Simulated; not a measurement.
# Nudged elastic band run: BClH2S2

The input (input.yaml):

```yaml
crystal:
  periodic: [false, false, false]
  atoms:
    - { symbol: S, position_ang: [-0.170953, 1.339369, -0.601433] }
    - { symbol: B, position_ang: [-0.130517, -0.366003, 0.006873] }
    - { symbol: S, position_ang: [1.13192, -0.91864, 1.179327] }
    - { symbol: Cl, position_ang: [-1.317196, -1.576336, -0.509624] }
    - { symbol: H, position_ang: [-1.26016, 1.185333, -1.404743] }
    - { symbol: H, position_ang: [1.789105, 0.272177, 1.283499] }
basis:
  gaussian: { orbitals: def2-SVP }
hamiltonian:
  xc: pbe
  dispersion: d4
neb:
  order_check: false
  images: 9
  f_tol: 0.05
  max_iterations: 60
  final_atoms:
    - { symbol: S, position_ang: [-0.88916727, 0.90896211, -1.01771833] }
    - { symbol: B, position_ang: [-0.35415197, -0.55872324, -0.10264948] }
    - { symbol: S, position_ang: [1.04192976, -0.71988412, 1.03873767] }
    - { symbol: Cl, position_ang: [-1.31913909, -2.02307058, -0.35631905] }
    - { symbol: H, position_ang: [0.06824558, 1.76599852, -0.56476983] }
    - { symbol: H, position_ang: [1.49448198, 0.56261729, 0.95661802] }
  initial_path:
    images:
      - { positions_ang: [[-0.170953, 1.339369, -0.601433], [-0.130517, -0.366003, 0.006873], [1.13192, -0.91864, 1.179327], [-1.317196, -1.576336, -0.509624], [-1.26016, 1.185333, -1.404743], [1.789105, 0.272177, 1.283499]] }
      - { positions_ang: [[-0.15380048, 1.34167606, -0.67803562], [-0.0983057, -0.34656916, -0.02477623], [1.22960423, -0.88217218, 1.07762115], [-1.31741263, -1.5469116, -0.43081795], [-1.296537, 1.18343035, -1.39871045], [1.67865058, 0.18644654, 1.4086181]] }
      - { positions_ang: [[-0.13664796, 1.34398313, -0.75463825], [-0.06609441, -0.32713533, -0.05642546], [1.32728846, -0.84570437, 0.9759153], [-1.31762926, -1.5174872, -0.3520119], [-1.332914, 1.18152769, -1.3926779], [1.56819616, 0.10071607, 1.5337372]] }
      - { positions_ang: [[-0.11949544, 1.34629019, -0.83124087], [-0.03388311, -0.30770149, -0.08807469], [1.42497269, -0.80923655, 0.87420946], [-1.31784589, -1.4880628, -0.27320585], [-1.36929099, 1.17962504, -1.38664535], [1.45774174, 0.01498561, 1.6588563]] }
      - { positions_ang: [[-0.10234292, 1.34859725, -0.9078435], [-0.00167181, -0.28826766, -0.11972392], [1.52265692, -0.77276873, 0.77250361], [-1.31806252, -1.4586384, -0.1943998], [-1.40566799, 1.17772239, -1.3806128], [1.34728732, -0.07074485, 1.7839754]] }
      - { positions_ang: [[-0.0851904, 1.35090431, -0.98444612], [0.03053948, -0.26883382, -0.15137315], [1.62034115, -0.73630092, 0.67079776], [-1.31827914, -1.429214, -0.11559375], [-1.44204499, 1.17581974, -1.37458025], [1.2368329, -0.15647531, 1.9090945]] }
      - { positions_ang: [[-0.24598578, 1.26251587, -0.99110056], [-0.04639881, -0.3268117, -0.14162841], [1.50465888, -0.73301756, 0.74438574], [-1.31845113, -1.54798531, -0.16373881], [-1.13998687, 1.29385549, -1.21261817], [1.28836272, -0.01265679, 1.71859921]] }
      - { positions_ang: [[-0.40678115, 1.17412743, -0.99775501], [-0.1233371, -0.38478959, -0.13188368], [1.3889766, -0.7297342, 0.81797373], [-1.31862312, -1.66675663, -0.21188387], [-0.83792876, 1.41189125, -1.05065608], [1.33989253, 0.13116173, 1.52810391]] }
      - { positions_ang: [[-0.56757653, 1.08573899, -1.00440945], [-0.20027539, -0.44276747, -0.12213895], [1.27329432, -0.72645084, 0.89156171], [-1.31879511, -1.78552794, -0.26002893], [-0.53587065, 1.52992701, -0.888694], [1.39142235, 0.27498025, 1.33760861]] }
      - { positions_ang: [[-0.7283719, 0.99735055, -1.01106389], [-0.27721368, -0.50074535, -0.11239421], [1.15761204, -0.72316748, 0.96514969], [-1.3189671, -1.90429926, -0.30817399], [-0.23381253, 1.64796277, -0.72673192], [1.44295216, 0.41879877, 1.14711332]] }
      - { positions_ang: [[-0.88916727, 0.90896211, -1.01771833], [-0.35415197, -0.55872324, -0.10264948], [1.04192976, -0.71988412, 1.03873767], [-1.31913909, -2.02307058, -0.35631905], [0.06824558, 1.76599852, -0.56476983], [1.49448198, 0.56261729, 0.95661802]] }
```

Launched with:

```bash
$ dft run input.yaml --threads 1 --pin off --max-ram 2048MiB --backend cpu --events-out ev --progress --plain --runs-dir out
```

Output, in part (warnings, iteration lines, the closing report on the highest movable image, with atoms numbered from 0):

```
NEB end point (image 0): max|allowed force component| = 1.007e-2 eV/Å (the criterion of neb.relax_end_points is 1.000e-2)
NEB end point (image 10): max|allowed force component| = 3.178e-3 eV/Å (the criterion of neb.relax_end_points is 1.000e-2)
NEB iter   1: max|band force component| = 3.752e2 eV/Å  barrier→ = 82.9844 eV  barrier← = 82.9383 eV  Δτ_max = 0.2000 Å  (275 SCF iters)
NEB iter   2: max|band force component| = 2.007e2 eV/Å  barrier→ = 52.9732 eV  barrier← = 52.9270 eV  Δτ_max = 0.1973 Å  (248 SCF iters)
NEB iter   3: max|band force component| = 9.996e1 eV/Å  barrier→ = 22.7984 eV  barrier← = 22.7523 eV  Δτ_max = 0.1986 Å  (257 SCF iters)
NEB iter   4: max|band force component| = 4.926e1 eV/Å  barrier→ = 10.6445 eV  barrier← = 10.5984 eV  Δτ_max = 0.2000 Å  (263 SCF iters)
NEB iter   5: max|band force component| = 2.625e1 eV/Å  barrier→ = 5.0126 eV  barrier← = 4.9665 eV  Δτ_max = 0.2000 Å  (258 SCF iters)
NEB iter   6: max|band force component| = 1.291e1 eV/Å  barrier→ = 2.2105 eV  barrier← = 2.1644 eV  Δτ_max = 0.1982 Å  (250 SCF iters)
NEB iter   7: max|band force component| = 5.838e0 eV/Å  barrier→ = 1.0661 eV  barrier← = 1.0200 eV  Δτ_max = 0.1983 Å  (246 SCF iters)
NEB iter   8: max|band force component| = 2.829e0 eV/Å  barrier→ = 0.9218 eV  barrier← = 0.8757 eV  Δτ_max = 0.1994 Å  (246 SCF iters)
NEB iter   9: max|band force component| = 2.093e0 eV/Å  barrier→ = 0.6026 eV  barrier← = 0.5565 eV  Δτ_max = 0.1945 Å  (248 SCF iters)
NEB iter  10: max|band force component| = 1.468e0 eV/Å  barrier→ = 0.4435 eV  barrier← = 0.3974 eV  Δτ_max = 0.1996 Å  (240 SCF iters)
NEB iter  11: max|band force component| = 8.661e-1 eV/Å  barrier→ = 0.4229 eV  barrier← = 0.3768 eV  Δτ_max = 0.0974 Å  (243 SCF iters)
NEB iter  12: max|band force component| = 6.157e-1 eV/Å  barrier→ = 0.4214 eV  barrier← = 0.3753 eV  Δτ_max = 0.0492 Å  (227 SCF iters)
NEB iter  13: max|band force component| = 2.892e-1 eV/Å  barrier→ = 0.4202 eV  barrier← = 0.3741 eV  CI = image 5  Δτ_max = 0.0259 Å  (219 SCF iters)
NEB iter  14: max|band force component| = 9.229e-2 eV/Å  barrier→ = 0.4196 eV  barrier← = 0.3735 eV  CI = image 5  Δτ_max = 0.0112 Å  (215 SCF iters)
NEB iter  15: max|band force component| = 5.728e-2 eV/Å  barrier→ = 0.4195 eV  barrier← = 0.3734 eV  CI = image 5  Δτ_max = 0.0037 Å  (210 SCF iters)
NEB iter  16: max|band force component| = 1.904e-2 eV/Å  barrier→ = 0.4195 eV  barrier← = 0.3734 eV  CI = image 5  Δτ_max = 0.0000 Å  (404 SCF iters)
Total energy: -34878.09341855 eV, -1281.7462919107 hartree
Atom 0 at    -0.098279     0.982478    -1.255243 Å, force     0.000816    -0.004379    -0.004835 eV/Å
Atom 1 at    -0.115514    -0.531824    -0.174879 Å, force     0.009824     0.011851     0.009563 eV/Å
Atom 2 at     0.926390    -0.705943     1.283563 Å, force    -0.004715    -0.002823    -0.004999 eV/Å
Atom 3 at    -1.133508    -1.921943    -0.568648 Å, force    -0.006131    -0.006806    -0.004071 eV/Å
Atom 4 at    -1.053410     1.595843    -0.501284 Å, force    -0.002129    -0.000415     0.002898 eV/Å
Atom 5 at     1.516519     0.517290     1.170390 Å, force     0.002335     0.002572     0.001445 eV/Å
Dipole moment:     0.037468     0.248541     0.211030 e Å
```

It converged. A vibrational analysis at the climbing image gives one clearly imaginary mode, 372i cm⁻¹: a first-order saddle point.

Final band (atoms are numbered from 1 in the order of the input):

```
image  path coordinate (Å)  energy (eV)  dihedral H5–S1–B2–Cl4 (°)
    0                 0.00         0.00                          0
    1                 0.31         0.03                         17
    2                 0.62         0.13                         36
    3                 0.93         0.26                         55
    4                 1.24         0.37                         75
    5                 1.55         0.42                         94
    6                 1.85         0.37                        112
    7                 2.15         0.27                        131
    8                 2.45         0.15                        150
    9                 2.75         0.07                        167
   10                 3.05         0.05                       -180
```

Time of the run: 4.6 min on 1 CPU thread of a shared host.
